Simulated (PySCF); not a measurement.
PySCF input (MN15/def2-TZVPD):

```python
from pyscf import gto, scf, dft

mol = gto.M(
    atom='''
    C     0.00000000    0.00000000    0.00000000
    H     0.53559480    0.93585773    0.03753667
    H    -1.07886998   -0.00405594   -0.01111717
    H     0.54327518   -0.93180178   -0.02641950
    ''',
    basis='def2-tzvpd',
    charge=0,
    spin=1,
    verbose=4,
)

mf = dft.UKS(mol, xc='mn15').density_fit(auxbasis='def2-universal-jkfit')
mf.grids.level = 4
mf.conv_tol = 1e-9
mf.max_cycle = 100
mf.max_memory = 1500
mf.kernel()
if not mf.converged:
    mf = mf.newton()
    mf.kernel(mf.make_rdm1())
for _ in range(2):
    mo, _, stable, _ = mf.stability(return_status=True)
    if stable:
        break
    mf.kernel(mf.make_rdm1(mo, mf.mo_occ))
mf.analyze()
```

Output:

```
PySCF version 2.14.0

[INPUT] verbose = 4
[INPUT] num. atoms = 4
[INPUT] num. electrons = 9
[INPUT] charge = 0
[INPUT] spin (= nelec alpha-beta = 2S) = 1
[INPUT] symmetry False subgroup None
[INPUT] Mole.unit = angstrom
[INPUT] Symbol           X                Y                Z      unit          X                Y                Z       unit  Magmom
[INPUT]  1 C      0.000000000000   0.000000000000   0.000000000000 AA    0.000000000000   0.000000000000   0.000000000000 Bohr   0.0
[INPUT]  2 H      0.535594800000   0.935857730000   0.037536670000 AA    1.012127485741   1.768514801257   0.070934025928 Bohr   0.0
[INPUT]  3 H     -1.078869980000  -0.004055940000  -0.011117170000 AA   -2.038768786215  -0.007664615778  -0.021008406580 Bohr   0.0
[INPUT]  4 H      0.543275180000  -0.931801780000  -0.026419500000 AA    1.026641300474  -1.760850166582  -0.049925619348 Bohr   0.0

nuclear repulsion = 9.67783302286508
number of shells = 28
number of NR pGTOs = 85
number of NR cGTOs = 64
basis = def2-tzvpd
ecp = {}

******** <class 'pyscf.df.df_jk.DFUKS'> ********
method = DFUKS
initial guess = minao
damping factor = 0
level_shift factor = 0
DIIS = <class 'pyscf.scf.diis.CDIIS'>
diis_start_cycle = 1
diis_space = 8
diis_damp = 0
SCF conv_tol = 1e-09
SCF conv_tol_grad = None
SCF max_cycles = 100
direct_scf = False
number electrons alpha = 5  beta = 4
XC library pyscf.dft.libxc version 7.1.2
    S. Lehtola, C. Steigemann, M. J. T. Oliveira, and M. A. L. Marques,  SoftwareX 7, 1–5 (2018)
XC functionals = mn15
    H. S. Yu, X. He, S. L. Li, and D. G. Truhlar,  Chem. Sci. 7, 5032–5051 (2016)
    H. S. Yu, X. He, S. L. Li, and D. G. Truhlar,  Chem. Sci. 7, 5032–5051 (2016)
radial grids:
    Treutler-Ahlrichs [JCP 102, 346 (1995); DOI:10.1063/1.469408] (M4) radial grids

becke partition: Becke, JCP 88, 2547 (1988); DOI:10.1063/1.454033
pruning grids: <function nwchem_prune>
grids dens level: 4
symmetrized grids: False
atomic radii adjust function: <function treutler_atomic_radii_adjust>
small_rho_cutoff = 0
Set gradient conv threshold to 3.16228e-05
tot grids = 75736
******** <class 'pyscf.df.df.DF'> ********
auxbasis = def2-universal-jkfit
init E= -39.6126392261891
  alpha nocc = 5  HOMO = -0.189197811418925  LUMO = 0.038360677503011
  beta  nocc = 4  HOMO = -0.460388220387225  LUMO = -0.189197811418925

WARN: HOMO -0.189197811418925 >= LUMO -0.189197811418925

[...]
  beta  nocc = 4  HOMO = -0.45224419811005  LUMO = -0.0319253831491544
  HOMO = -0.265151947241  LUMO = -0.0319253831492  gap/eV = 6.34642
Extra cycle  E= -39.7919157895815  delta_E= -6.39e-13  |g|= 1.91e-07  |ddm|= 5.5e-06
converged SCF energy = -39.7919157895815  <S^2> = 0.75462117  2S+1 = 2.0046158
uhf_internal: lowest eigs of H = [0.4179108  0.49892543 0.49892924]
<class 'pyscf.df.df_jk.DFUKS'> wavefunction is stable in the internal stability analysis
**** SCF Summaries ****
Total Energy =                         -39.791915789581459
Nuclear Repulsion Energy =               9.677833022865082
One-electron Energy =                  -71.625418521553343
Two-electron Energy =                   22.155669709106803
Two-electron Coulomb Energy =           28.578799058260632
DFT Exchange-Correlation Energy =       -6.423129349153828
HOMO-LUMO gap [eV] =                     6.346418065612824
**** MO energy ****
                             alpha | beta                alpha | beta
MO #1   energy= -10.0533287513095  | -10.0467288850575  occ= 1 | 1
MO #2   energy= -0.732254463722132 | -0.68504002970888  occ= 1 | 1
MO #3   energy= -0.466530217403442 | -0.452244296408821 occ= 1 | 1
MO #4   energy= -0.466530121166693 | -0.45224419811005  occ= 1 | 1
MO #5   energy= -0.265151947240682 | -0.0319253831491544 occ= 1 | 0
MO #6   energy= 0.0580285849122752 | 0.0699305522717104 occ= 0 | 0
MO #7   energy= 0.143356370488929  | 0.143671223661123  occ= 0 | 0
MO #8   energy= 0.143356378035736  | 0.14367123450047   occ= 0 | 0
MO #9   energy= 0.1695180527573    | 0.178531981389883  occ= 0 | 0
MO #10  energy= 0.180057499771088  | 0.178532012852127  occ= 0 | 0
MO #11  energy= 0.180057549062645  | 0.201043996937546  occ= 0 | 0
MO #12  energy= 0.204656351242255  | 0.242745030087966  occ= 0 | 0
MO #13  energy= 0.219729489628226  | 0.242745062743436  occ= 0 | 0
MO #14  energy= 0.219729493709756  | 0.250548663822535  occ= 0 | 0
MO #15  energy= 0.279967926646229  | 0.289949126557296  occ= 0 | 0
MO #16  energy= 0.344563990085832  | 0.337641241010154  occ= 0 | 0
MO #17  energy= 0.344564035284766  | 0.337641279322449  occ= 0 | 0
MO #18  energy= 0.352628010649088  | 0.349885839188938  occ= 0 | 0
MO #19  energy= 0.353496416144549  | 0.36834062832985   occ= 0 | 0
MO #20  energy= 0.377837558811759  | 0.390894612919223  occ= 0 | 0
MO #21  energy= 0.377837571436572  | 0.390894694912156  occ= 0 | 0
MO #22  energy= 0.457316429703283  | 0.472453321037785  occ= 0 | 0
MO #23  energy= 0.472827761906699  | 0.47245333779231   occ= 0 | 0
MO #24  energy= 0.472827792910793  | 0.493083779941002  occ= 0 | 0
MO #25  energy= 0.483722187665648  | 0.507895364617835  occ= 0 | 0
MO #26  energy= 0.489029005264719  | 0.507895383547054  occ= 0 | 0
MO #27  energy= 0.489029163481792  | 0.520989876652477  occ= 0 | 0
MO #28  energy= 0.754640827616189  | 0.748299229139525  occ= 0 | 0
MO #29  energy= 0.773652847655741  | 0.748299435375685  occ= 0 | 0
MO #30  energy= 0.773653025148512  | 0.749705354680506  occ= 0 | 0
MO #31  energy= 0.827268349814467  | 0.86909685551419   occ= 0 | 0
MO #32  energy= 0.827268367053644  | 0.869096876064807  occ= 0 | 0
MO #33  energy= 0.979580423549317  | 0.985817691230329  occ= 0 | 0
MO #34  energy= 0.979580428153715  | 0.985817794021775  occ= 0 | 0
MO #35  energy= 1.02035141072442   | 1.09367571404529   occ= 0 | 0
MO #36  energy= 1.42397019113574   | 1.52572719732778   occ= 0 | 0
MO #37  energy= 1.60480828395844   | 1.56839394429532   occ= 0 | 0
MO #38  energy= 1.64356761936376   | 1.66999668442313   occ= 0 | 0
MO #39  energy= 1.78188026737666   | 1.77200185481745   occ= 0 | 0
MO #40  energy= 1.78188050712551   | 1.77200217189926   occ= 0 | 0
MO #41  energy= 1.86590117143385   | 1.9210604295101    occ= 0 | 0
MO #42  energy= 1.92654518612837   | 1.92795072777946   occ= 0 | 0
MO #43  energy= 1.92654520514888   | 1.92795087511182   occ= 0 | 0
MO #44  energy= 2.1901774067055    | 2.14073341771204   occ= 0 | 0
MO #45  energy= 2.19017810961294   | 2.16854272480273   occ= 0 | 0
MO #46  energy= 2.2067569012759    | 2.16854378713035   occ= 0 | 0
MO #47  energy= 2.46232286029758   | 2.45825627514023   occ= 0 | 0
MO #48  energy= 2.4623231323704    | 2.45825659552053   occ= 0 | 0
MO #49  energy= 2.60322549158398   | 2.5627779310772    occ= 0 | 0
MO #50  energy= 2.60322590154631   | 2.56277829721122   occ= 0 | 0
MO #51  energy= 2.6373627064783    | 2.69845557204126   occ= 0 | 0
MO #52  energy= 2.96720482202022   | 3.01593475482552   occ= 0 | 0
MO #53  energy= 2.96720522816998   | 3.01593515468056   occ= 0 | 0
MO #54  energy= 3.04144669422934   | 3.13135536840631   occ= 0 | 0
MO #55  energy= 3.08496837357346   | 3.13135601984489   occ= 0 | 0
MO #56  energy= 3.08496850677756   | 3.20112024189606   occ= 0 | 0
MO #57  energy= 3.19711699478759   | 3.20265195538046   occ= 0 | 0
MO #58  energy= 3.19711763879244   | 3.20265275805396   occ= 0 | 0
MO #59  energy= 3.4764374305608    | 3.49994671274319   occ= 0 | 0
MO #60  energy= 3.6167212242537    | 3.50874681488078   occ= 0 | 0
MO #61  energy= 4.14504500795554   | 4.02295523910619   occ= 0 | 0
MO #62  energy= 4.1450464439593    | 4.02295625238671   occ= 0 | 0
MO #63  energy= 4.55337426237488   | 4.44006334730476   occ= 0 | 0
MO #64  energy= 21.2858733394628   | 21.310603065632    occ= 0 | 0

To work with the spin densities directly, `use mulliken_meta_spin()` only printing them here.

 ** Mulliken spin pop alpha/beta on meta-lowdin orthogonal AOs **
 ** Mulliken Spin Density (per AO)  **
spin_pop of  0 C 1s        0.00000
spin_pop of  0 C 2s        0.04462
spin_pop of  0 C 3s       -0.00039
spin_pop of  0 C 4s        0.00007
spin_pop of  0 C 5s       -0.00002
spin_pop of  0 C 6s       -0.00000
spin_pop of  0 C 2px       0.02751
spin_pop of  0 C 2py       0.02853
spin_pop of  0 C 2pz       0.97805
spin_pop of  0 C 3px      -0.00009
spin_pop of  0 C 3py      -0.00008
spin_pop of  0 C 3pz       0.00858
spin_pop of  0 C 4px      -0.00005
spin_pop of  0 C 4py      -0.00005
spin_pop of  0 C 4pz       0.00078
spin_pop of  0 C 3dxy      0.00034
spin_pop of  0 C 3dyz     -0.00000
spin_pop of  0 C 3dz^2    -0.00149
spin_pop of  0 C 3dxz     -0.00000
spin_pop of  0 C 3dx2-y2    0.00034
spin_pop of  0 C 4dxy      0.00001
spin_pop of  0 C 4dyz      0.00000
spin_pop of  0 C 4dz^2     0.00001
spin_pop of  0 C 4dxz      0.00000
spin_pop of  0 C 4dx2-y2    0.00001
spin_pop of  0 C 5dxy      0.00001
spin_pop of  0 C 5dyz      0.00000
spin_pop of  0 C 5dz^2     0.00010
spin_pop of  0 C 5dxz      0.00000
spin_pop of  0 C 5dx2-y2    0.00001
spin_pop of  0 C 4f-3      0.00000
spin_pop of  0 C 4f-2     -0.00000
spin_pop of  0 C 4f-1     -0.00028
spin_pop of  0 C 4f+0      0.00003
spin_pop of  0 C 4f+1     -0.00028
[...]
```
